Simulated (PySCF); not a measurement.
C₅H₅Ga (SMILES [Ga+].c1cc[cH-]c1), singlet, geometry from GFN2-xTB (such geometries of metal compounds can be far from the true shape); HF/3-21G run with PySCF.

Here is a job for PySCF.
```python
from pyscf import gto, scf

mol = gto.M(
    atom='''
Ga    0.820468    0.078348   -0.843935
C    -0.226645   -1.091313    1.117970
C    -1.236943   -0.969814    0.147044
C    -1.527804    0.397400   -0.008801
C    -0.697268    1.120886    0.865807
C     0.106893    0.200811    1.562190
H     0.140499   -2.016411    1.534578
H    -1.776663   -1.785852   -0.307871
H    -2.328606    0.808601   -0.603606
H    -0.752564    2.181502    1.056068
H     0.773428    0.435549    2.377539
''',
    basis='3-21g',
    charge=0,
    spin=0,
    verbose=5,
)

mf = scf.RHF(mol)
mf.kernel()
```

What the program printed (banner, timings and long lists left out):

```
PySCF version 2.14.0

[INPUT] verbose = 5
[INPUT] max_memory = 4000
[INPUT] num. atoms = 11
[INPUT] num. electrons = 66
[INPUT] charge = 0
[INPUT] spin (= nelec alpha-beta = 2S) = 0
[INPUT] symmetry False subgroup None
[INPUT] Mole.unit = angstrom
[INPUT] Symbol           X                Y                Z      unit          X                Y                Z       unit  Magmom
[...]
[INPUT] ---------------- BASIS SET ----------------
[INPUT] l, kappa, [nprim/nctr], expnt,             c_1 c_2 ...
[INPUT] C
[...]
                                25.9109           0.358794
                                5.53335           0.700713
[...]
                                0.770545          1.21584
[...]
                                0.770545          0.860619
[...]
[INPUT] H
[...]
                                0.824547          0.904691
[...]
[INPUT] Ga
[...]
                                718.92054         0.373611
                                157.44592         0.684363
[...]
                                45.69171          0.092696
                                14.13297          0.962287
[...]
                                4.860842          -0.323188
                                1.549111          -0.864391
[...]
                                0.188399          1.128022
[...]
                                45.69171          0.573178
                                14.13297          0.449086
[...]
                                4.860842          0.483314
                                1.549111          0.59243
[...]
                                0.188399          0.988466
[...]
                                5.393166          0.511674
                                1.333883          0.589873

nuclear repulsion = 370.954264247255
number of shells = 45
number of NR pGTOs = 144
number of NR cGTOs = 77
basis = 3-21g
ecp = {}

******** <class 'pyscf.scf.hf.RHF'> ********
method = RHF
initial guess = minao
damping factor = 0
level_shift factor = 0
DIIS = <class 'pyscf.scf.diis.CDIIS'>
diis_start_cycle = 1
diis_space = 8
diis_damp = 0
SCF conv_tol = 1e-09
SCF conv_tol_grad = None
SCF max_cycles = 50
direct_scf = True
direct_scf_tol = 1e-13
Set gradient conv threshold to 3.16228e-05
Initial guess from minao.
E1 = -3663.1214148692466  E2 = 1187.2318743282794  Ecoul = 1288.9899332762693  Exc = -101.75805894798987
init E= -2104.93527629371
cond(S) = 1286.8236267908062
[...]
  mo_energy =
[-3.76573824e+02 -4.80782245e+01 -4.23441644e+01 -4.23439904e+01
 -4.23439904e+01 -1.12857321e+01 -1.12804140e+01 -1.12804140e+01
 -1.12785354e+01 -1.12785353e+01 -6.42167551e+00 -4.48782772e+00
 -4.48655529e+00 -4.48655529e+00 -1.78102271e+00 -1.23753306e+00
 -1.23753272e+00 -1.15134777e+00 -1.14929556e+00 -1.14929556e+00
 -1.14699156e+00 -1.14699154e+00 -7.95513592e-01 -7.95513526e-01
 -7.19900369e-01 -6.07128917e-01 -4.58330475e-01 -4.58330227e-01
 -4.26079014e-01 -4.26078828e-01 -3.11458212e-01 -2.50847786e-01
 -2.50847624e-01  2.40139719e-02  2.40139997e-02  7.31683413e-02
  1.00325381e-01  1.00325522e-01  1.69514860e-01  2.49707075e-01
  2.49707218e-01  2.55051398e-01  2.55636443e-01  2.55636474e-01
  3.03081763e-01  3.03081848e-01  3.07207610e-01  3.53189555e-01
  3.53189631e-01  5.07600078e-01  5.07600277e-01  5.88113045e-01
  8.85611889e-01  8.85612165e-01  9.37365186e-01  9.48398766e-01
  9.48398903e-01  9.85654011e-01  1.00135883e+00  1.00135886e+00
  1.01553438e+00  1.01553447e+00  1.19788223e+00  1.19788251e+00
  1.23887733e+00  1.24097436e+00  1.24097449e+00  1.32737234e+00
  1.47744992e+00  1.47745023e+00  1.57176923e+00  1.57176942e+00
  1.67680734e+00  1.90633459e+00  1.90633489e+00  2.15672531e+00
  2.15672564e+00]
E1 = -3671.909967648346  E2 = 1195.987640654083  Ecoul = 1297.1320456472301  Exc = -101.14440499314719
cycle= 1 E= -2104.96806274701  delta_E= -0.0328  |g|= 0.335  |ddm|= 3.46
[...]
  mo_energy =
[-3.76328735e+02 -4.78640670e+01 -4.21204989e+01 -4.21201378e+01
 -4.21201378e+01 -1.11905117e+01 -1.11905116e+01 -1.11904345e+01
 -1.11904345e+01 -1.11902053e+01 -6.27193040e+00 -4.34359550e+00
 -4.34287271e+00 -4.34287271e+00 -1.20281902e+00 -1.02945580e+00
 -1.02945579e+00 -1.02470741e+00 -1.02416873e+00 -1.02416873e+00
 -9.70287074e-01 -9.70286881e-01 -7.44625224e-01 -7.44625181e-01
 -7.17352846e-01 -5.77837175e-01 -5.51804240e-01 -5.51804015e-01
 -5.23463927e-01 -5.23463793e-01 -3.23147115e-01 -3.23146976e-01
 -3.22173269e-01  8.63655779e-02  8.63655990e-02  1.34576333e-01
  2.16114208e-01  2.16114403e-01  2.55030650e-01  3.08449608e-01
  3.23018628e-01  3.23018655e-01  3.50273914e-01  3.50274051e-01
  3.73940577e-01  3.77948799e-01  3.77948865e-01  4.42481802e-01
  4.42481900e-01  5.89787960e-01  5.89788158e-01  6.80836513e-01
  9.76574568e-01  9.76574857e-01  1.01516479e+00  1.03777877e+00
  1.03777891e+00  1.05893806e+00  1.09496380e+00  1.09496390e+00
  1.10353775e+00  1.10353783e+00  1.29385920e+00  1.29385959e+00
  1.32713585e+00  1.32713602e+00  1.33341046e+00  1.41361231e+00
  1.55003188e+00  1.55003218e+00  1.64570525e+00  1.64570549e+00
  1.77066234e+00  2.00392230e+00  2.00392259e+00  2.25741967e+00
  2.25742005e+00]
E1 = -3671.433220470028  E2 = 1195.4657829147213  Ecoul = 1296.6583429518073  Exc = -101.19256003708597
cycle= 2 E= -2105.01317330805  delta_E= -0.0451  |g|= 0.0861  |ddm|= 0.708
[...]
  mo_energy =
[-3.76383365e+02 -4.79127831e+01 -4.21702021e+01 -4.21699312e+01
 -4.21699312e+01 -1.11616506e+01 -1.11616505e+01 -1.11616090e+01
 -1.11616090e+01 -1.11614119e+01 -6.30869483e+00 -4.38007233e+00
 -4.38007233e+00 -4.38003931e+00 -1.18698652e+00 -1.06419704e+00
 -1.06419704e+00 -1.06147026e+00 -1.06147026e+00 -1.06012168e+00
 -9.56217474e-01 -9.56217271e-01 -7.32406169e-01 -7.32406125e-01
 -7.09515724e-01 -5.72647929e-01 -5.48602379e-01 -5.48602153e-01
 -5.18374460e-01 -5.18374295e-01 -3.26023681e-01 -3.17543895e-01
 -3.17543761e-01  8.47175734e-02  8.47175994e-02  1.37819771e-01
  2.24680480e-01  2.24680624e-01  2.61161633e-01  3.09064302e-01
[...]
cycle= 5 E= -2105.01673187114  delta_E= -1.61e-05  |g|= 0.00102  |ddm|= 0.014
[...]
  mo_energy =
[-3.76375296e+02 -4.79056259e+01 -4.21629519e+01 -4.21627425e+01
 -4.21627425e+01 -1.11773385e+01 -1.11773385e+01 -1.11772927e+01
 -1.11772927e+01 -1.11770925e+01 -6.30352762e+00 -4.37523356e+00
 -4.37523356e+00 -4.37503635e+00 -1.19601052e+00 -1.05946700e+00
 -1.05946700e+00 -1.05660821e+00 -1.05660821e+00 -1.05530213e+00
 -9.64058392e-01 -9.64058188e-01 -7.39796946e-01 -7.39796903e-01
 -7.17285470e-01 -5.77685241e-01 -5.57165187e-01 -5.57164960e-01
 -5.27493909e-01 -5.27493764e-01 -3.23298451e-01 -3.23298316e-01
 -3.22851727e-01  8.61637914e-02  8.61638162e-02  1.40144229e-01
  2.18446209e-01  2.18446384e-01  2.58514317e-01  3.09502627e-01
  3.21340554e-01  3.21340572e-01  3.56708873e-01  3.56708979e-01
  3.72282855e-01  3.77987453e-01  3.77987512e-01  4.46683613e-01
  4.46683710e-01  5.92282486e-01  5.92282682e-01  6.82877778e-01
  9.79502073e-01  9.79502367e-01  1.01659554e+00  1.03968906e+00
  1.03968920e+00  1.05991094e+00  1.09773377e+00  1.09773384e+00
  1.10560884e+00  1.10560893e+00  1.29799706e+00  1.29799741e+00
  1.33124692e+00  1.33124707e+00  1.33625724e+00  1.41729267e+00
  1.55182636e+00  1.55182667e+00  1.64833498e+00  1.64833521e+00
  1.77490097e+00  2.00444596e+00  2.00444625e+00  2.25822937e+00
  2.25822973e+00]
E1 = -3671.1242801938743  E2 = 1195.153283133991  Ecoul = 1296.3369851576463  Exc = -101.18370202365531
cycle= 6 E= -2105.01673281263  delta_E= -9.41e-07  |g|= 0.000162  |ddm|= 0.00391
[...]
  mo_energy =
[-3.76375237e+02 -4.79055674e+01 -4.21628937e+01 -4.21626852e+01
 -4.21626852e+01 -1.11773428e+01 -1.11773428e+01 -1.11772969e+01
 -1.11772969e+01 -1.11770967e+01 -6.30347395e+00 -4.37518455e+00
 -4.37518455e+00 -4.37498413e+00 -1.19602754e+00 -1.05941815e+00
 -1.05941814e+00 -1.05656022e+00 -1.05656022e+00 -1.05525136e+00
 -9.64078792e-01 -9.64078588e-01 -7.39822735e-01 -7.39822692e-01
 -7.17312007e-01 -5.77683115e-01 -5.57183914e-01 -5.57183687e-01
 -5.27508465e-01 -5.27508316e-01 -3.23302526e-01 -3.23302391e-01
 -3.22786461e-01  8.61990238e-02  8.61990487e-02  1.40192091e-01
  2.18438333e-01  2.18438500e-01  2.58506233e-01  3.09532734e-01
  3.21351604e-01  3.21351622e-01  3.56678678e-01  3.56678778e-01
  3.72335421e-01  3.77988152e-01  3.77988211e-01  4.46670191e-01
  4.46670288e-01  5.92262463e-01  5.92262659e-01  6.82859280e-01
  9.79483322e-01  9.79483617e-01  1.01656290e+00  1.03966318e+00
  1.03966332e+00  1.05987810e+00  1.09772274e+00  1.09772280e+00
  1.10560136e+00  1.10560146e+00  1.29797656e+00  1.29797690e+00
  1.33122483e+00  1.33122498e+00  1.33624354e+00  1.41727601e+00
  1.55180713e+00  1.55180745e+00  1.64830939e+00  1.64830961e+00
  1.77490098e+00  2.00443148e+00  2.00443178e+00  2.25821346e+00
  2.25821382e+00]
E1 = -3671.1230930292963  E2 = 1195.1520959443842  Ecoul = 1296.3357933464224  Exc = -101.1836974020382
cycle= 7 E= -2105.01673283766  delta_E= -2.5e-08  |g|= 2.46e-05  |ddm|= 0.000735
[...]
  mo_energy =
[-3.76375264e+02 -4.79055938e+01 -4.21629204e+01 -4.21627119e+01
 -4.21627119e+01 -1.11773435e+01 -1.11773435e+01 -1.11772976e+01
 -1.11772976e+01 -1.11770974e+01 -6.30349920e+00 -4.37521034e+00
 -4.37521034e+00 -4.37500951e+00 -1.19602918e+00 -1.05944287e+00
 -1.05944287e+00 -1.05658586e+00 -1.05658586e+00 -1.05527591e+00
 -9.64080200e-01 -9.64079996e-01 -7.39822849e-01 -7.39822806e-01
 -7.17311476e-01 -5.77686758e-01 -5.57183429e-01 -5.57183202e-01
 -5.27507412e-01 -5.27507267e-01 -3.23305852e-01 -3.23305718e-01
 -3.22793501e-01  8.61923142e-02  8.61923390e-02  1.40187144e-01
  2.18435797e-01  2.18435970e-01  2.58504773e-01  3.09528214e-01
  3.21347031e-01  3.21347048e-01  3.56678746e-01  3.56678851e-01
  3.72326074e-01  3.77984569e-01  3.77984628e-01  4.46668332e-01
  4.46668430e-01  5.92261597e-01  5.92261793e-01  6.82859285e-01
  9.79483259e-01  9.79483553e-01  1.01656457e+00  1.03966457e+00
  1.03966471e+00  1.05987971e+00  1.09772122e+00  1.09772129e+00
  1.10559959e+00  1.10559969e+00  1.29797669e+00  1.29797704e+00
  1.33122494e+00  1.33122509e+00  1.33624355e+00  1.41727576e+00
  1.55180646e+00  1.55180677e+00  1.64830941e+00  1.64830963e+00
  1.77489779e+00  2.00442979e+00  2.00443009e+00  2.25821178e+00
  2.25821215e+00]
E1 = -3671.123063769807  E2 = 1195.1520666845067  Ecoul = 1296.3357640871698  Exc = -101.18369740266303
cycle= 8 E= -2105.01673283805  delta_E= -3.88e-10  |g|= 4.46e-06  |ddm|= 7.86e-05
[...]
  mo_energy =
[-3.76375265e+02 -4.79055944e+01 -4.21629210e+01 -4.21627126e+01
 -4.21627126e+01 -1.11773428e+01 -1.11773428e+01 -1.11772969e+01
 -1.11772969e+01 -1.11770966e+01 -6.30349976e+00 -4.37521095e+00
 -4.37521095e+00 -4.37501005e+00 -1.19602868e+00 -1.05944340e+00
 -1.05944339e+00 -1.05658649e+00 -1.05658649e+00 -1.05527639e+00
 -9.64079849e-01 -9.64079645e-01 -7.39822552e-01 -7.39822509e-01
 -7.17311110e-01 -5.77686702e-01 -5.57183114e-01 -5.57182887e-01
 -5.27507035e-01 -5.27506887e-01 -3.23305885e-01 -3.23305750e-01
 -3.22793555e-01  8.61922897e-02  8.61923145e-02  1.40187318e-01
  2.18435895e-01  2.18436064e-01  2.58504948e-01  3.09528255e-01
  3.21347097e-01  3.21347115e-01  3.56678932e-01  3.56679033e-01
  3.72326077e-01  3.77984635e-01  3.77984694e-01  4.46668523e-01
  4.46668620e-01  5.92261826e-01  5.92262022e-01  6.82859537e-01
  9.79483593e-01  9.79483888e-01  1.01656474e+00  1.03966488e+00
  1.03966502e+00  1.05987997e+00  1.09772143e+00  1.09772149e+00
  1.10559980e+00  1.10559989e+00  1.29797713e+00  1.29797747e+00
  1.33122527e+00  1.33122542e+00  1.33624398e+00  1.41727618e+00
  1.55180665e+00  1.55180697e+00  1.64830956e+00  1.64830979e+00
  1.77489819e+00  2.00443017e+00  2.00443047e+00  2.25821207e+00
  2.25821243e+00]
E1 = -3671.123044591785  E2 = 1195.152047506461  Ecoul = 1296.3357446830755  Exc = -101.18369717661449
Extra cycle  E= -2105.01673283807  delta_E= -2.36e-11  |g|= 1.72e-06  |ddm|= 9.37e-06
converged SCF energy = -2105.01673283807
```
